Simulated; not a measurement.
All-electron atom: the radon ion Rn4+ in [Hg] 6p2 (the NIST ground configuration). All-electron calculation, Dirac Kohn-Sham, PBE, spin-unpolarised, spherical densities, finite nucleus; open shells fill j = l - 1/2 first; Fermi nuclear charge, rms radius 5.6915 fm. Program: a radial shooting solver on a logarithmic mesh with Libxc functionals. Some entries of the table are withheld. Estimate them.

orbital,occ.,eigenvalue (hartree),<1/r> (bohr^-1)
1s1/2,2,-3616.073,109.2
2s1/2,2,-659.1770,27.24
2p1/2,2,(1),27.20
2p3/2,4,(2),21.08
3s1/2,2,-162.8248,9.968
3p1/2,2,-151.6055,9.882
3p3/2,4,-128.7448,8.274
3d3/2,4,-110.4012,8.175
3d5/2,6,-105.6144,7.830
4s1/2,2,-40.00388,4.253
4p1/2,2,-35.04288,4.145
4p3/2,4,-29.29642,3.590
4d3/2,4,-21.23608,3.401
4d5/2,6,-20.16522,3.280
4f5/2,6,-9.64481,(3)
4f7/2,8,-9.38594,(4)
5s1/2,2,-8.93256,1.822
5p1/2,2,(5),1.706
5p3/2,4,(6),1.503
5d3/2,4,-3.33663,(7)
5d5/2,6,-3.17188,(8)
6s1/2,2,-2.24112,0.7473
6p1/2,2,-1.76068,0.6601
6p3/2,0,-1.56861,0.5932

Answer. 
(1) 2p1/2 eigenvalue (hartree): -634.6295
(2) 2p3/2 eigenvalue (hartree): -533.5520
(3) 4f5/2 <1/r> (bohr^-1): 2.975
(4) 4f7/2 <1/r> (bohr^-1): 2.929
(5) 5p1/2 eigenvalue (hartree): -7.13211
(6) 5p3/2 eigenvalue (hartree): -5.92889
(7) 5d3/2 <1/r> (bohr^-1): 1.257
(8) 5d5/2 <1/r> (bohr^-1): 1.213

Cost: the run behind this took 0.22 s (wall time) on one thread of Arm Neoverse N1. The host was shared with other jobs.
